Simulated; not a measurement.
An input meant for C₃H₉ErO₃ (charge 0, quartet; scaled by 0.96).

```yaml
crystal:
  periodic: [false, false, false]
  atoms:
    - {symbol: Er, position_ang: [0.216698, -0.343098, -0.550572]}
    - {symbol: O, position_ang: [1.905604, 0.103593, 0.288839]}
    - {symbol: C, position_ang: [3.009793, 0.484931, 0.924309]}
    - {symbol: H, position_ang: [3.691186, 1.010027, 0.281359]}
    - {symbol: H, position_ang: [3.553079, -0.349566, 1.326849]}
    - {symbol: H, position_ang: [2.798809, 1.138629, 1.749470]}
    - {symbol: O, position_ang: [-0.737567, 1.118653, -1.391567]}
    - {symbol: C, position_ang: [-1.469444, 2.121645, -1.868920]}
    - {symbol: H, position_ang: [-1.415198, 2.191029, -2.939085]}
    - {symbol: H, position_ang: [-1.153846, 3.073366, -1.484261]}
    - {symbol: H, position_ang: [-2.509329, 2.019550, -1.620060]}
    - {symbol: O, position_ang: [-0.870747, -1.671905, 0.348182]}
    - {symbol: C, position_ang: [-1.589341, -2.527738, 1.069329]}
    - {symbol: H, position_ang: [-0.998653, -3.341890, 1.445936]}
    - {symbol: H, position_ang: [-2.385912, -2.968138, 0.499289]}
    - {symbol: H, position_ang: [-2.045132, -2.059079, 1.920903]}
basis:
  gaussian: {orbitals: cc-pVTZ-PP}
magnetization: {spin_polarized: true, initial_magnetization: 3}
hamiltonian: {xc: {name: wB97X}}
scf: {omitted_lower_state_checks: [starts]}
output: {forces: true}
```

```sh
$ dft run in.yaml --threads 4 --pin off --events-out ev --progress --plain --max-ram 6963MiB
```

Task: Predict how the program answers.

Result: The program refused the input. The basis set is misnamed or doesn't suit the job.
```
Functional definition: wB97X
Error: [file] the basis set cc-pVTZ-PP has no functions for Er
```

Run time: the run behind this (16 atoms in its input) lasted 0.1 s of wall time on 4 threads of Arm Neoverse V1. The host was shared, so the time is rough. The program was a development build.
